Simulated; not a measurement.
Db+, configuration [Rn] 5f14 6d2 7s1 7p1 (not the ground configuration). All-electron calculation, scalar-relativistic Kohn-Sham, PBE, spin-unpolarised, spherical densities, finite nucleus; Fermi nuclear charge, rms radius 5.96 fm (estimated from 0.836 A^(1/3) + 0.57 fm). Program: a radial shooting solver on a logarithmic mesh with Libxc functionals.

X-ray form factor f0, the Fourier transform of the density (f0(0) = 104):

sin(theta)/lambda (1/angstrom)  f0 (electrons)
0.05                                   102.607
0.1                                     99.136
0.15                                    94.738
0.2                                     90.029
0.25                                    85.238
0.3                                     80.506
0.4                                     71.666
0.5                                     64.079
0.6                                     57.785
0.8                                     48.210
1                                       41.330
1.25                                    34.980
1.5                                     29.993
2                                       22.149

Cost: the calculation behind this took 0.19 s (wall time) on one thread (processor not recorded).
